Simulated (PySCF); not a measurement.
C6H9OSi (doublet state).
Cartesian coordinates in Å at the GFN2-xTB level; atoms count from 1:
```xyz
17
C6H9OSi angstrom
C     -0.2783    2.2623   -1.3278
C      0.1177    1.1816   -0.9957
C      0.5986   -0.1049   -0.5610
Si     1.9661    0.1085    0.7737
C     -0.5446   -0.9424    0.0799
C     -0.8167   -0.4626    1.4375
C     -1.7195   -0.8390   -0.8828
O     -2.8068   -0.4064   -0.6478
H     -0.6335    3.1997   -1.6354
H      0.9856   -0.6393   -1.4347
H      1.5874    1.1140    1.7580
H      2.1927   -1.2055    1.3750
H      3.1731    0.5399    0.0594
H     -0.2316   -1.9928    0.0902
H     -1.0089   -1.1539    2.2355
H     -1.1397    0.5542    1.5625
H     -1.4487   -1.2013   -1.8962
```

The hyperfine couplings belong to this conformer and change with its torsions.

As a line formula: `C#C[C@@H]([SiH3])[C@@H]([CH2])C=O` [radical].

Method: UKS B3LYP, pcH-1 on C H O Si, non-relativistic, mean-field spin-orbit, GIAO (PySCF 2.14.0). Geometry: GFN2-xTB, one conformer, isolated molecule. Couplings are sensitive to structure, and on GFN2-xTB geometries they can be far from those on DFT ones. The SCF solution wasn't tested for stability.

The isotropic 13C couplings are +113.2, +57.9, +53.6, -29.2, -2.8, +0.6 MHz. Assign them to C1; C2; C3; C5; C6; C7.

| site | a_iso (MHz) | ρ(0) (bohr⁻³) | position | distance from C6 (Å) | spin population | largest \|T\| (MHz) |
| --- | --- | --- | --- | --- | --- | --- |
| C1 | +0.6 | +0.0006 | 4 bonds from C6 | 3.92 | +0.01 | 1.4 |
| C2 | -2.8 | -0.0025 | 3 bonds from C6 | 3.08 | -0.01 | 1.1 |
| C3 | +53.6 | +0.0477 | 2 bonds from C6 | 2.47 | +0.04 | 8.6 |
| C5 | -29.2 | -0.0260 | 1 bond from C6 | 1.47 | -0.08 | 3.1 |
| C6 | +113.2 | +0.1008 | largest spin population | 0.00 | +1.04 | 157.7 |
| C7 | +57.9 | +0.0515 | 2 bonds from C6 | 2.52 | +0.04 | 10.6 |

Match the computed a_iso(1H) values -55.0, +21.1, +13.5, +10.1, +5.9, -0.7 MHz (means over equivalent nuclei) with the sites H9; H10; H11/H12/H13; H14; H15/H16; H17.

```csv
site,a_iso (MHz),ρ(0) (bohr⁻³),position,distance from C6 (Å),bound to,spin population there,largest |T| (MHz)
H9,-0.7,-0.0002,5 bonds from C6,4.78,C1,+0.01,1.6
H10,+10.1,+0.0023,"γ, 3 bonds from C6",3.40,C3,+0.04,4.6
H11/H12/H13,+13.5,+0.0030,4 bonds from C6,3.44,Si4,+0.01,4.9
H14,+5.9,+0.0013,"β, 2 bonds from C6",2.12,C5,-0.08,9.4
H15/H16,-55.0,-0.0123,"α, 1 bond from C6",1.07,C6,+1.04,38.8
H17,+21.1,+0.0047,"γ, 3 bonds from C6",3.47,C7,+0.04,4.6
```

ρ(0) is the spin density at the nucleus and T the dipolar tensor; a_iso includes a spin–orbit part; entries for several nuclei are means. The Mulliken spin populations are largest on C6 (+1.04) and C5 (-0.08). No atom but C6 exceeds +0.15. The angles at C6 add up to 357.0°, so it is nearly planar; its axial dipolar tensor and the negative couplings of its protons fit spin in a p orbital normal to that plane.

Examples of negative spin density at the nucleus (bohr⁻³): C5 (-0.0260), H15/H16 (-0.0123) and C2 (-0.0025).

Nuclei that the bonding pattern makes equivalent are averaged, as if the motion that swaps them (rotation, inversion, ring flip) were fast. The three 1H nuclei of mean +13.5 MHz run from 4.6 to 20.6 MHz in the frozen geometry.

Time and hardware: the PySCF run behind this (17 atoms in its input) took 2.1 min on one thread of Arm Neoverse V1, with a peak memory of 0.96 GiB. The host was shared with other jobs.
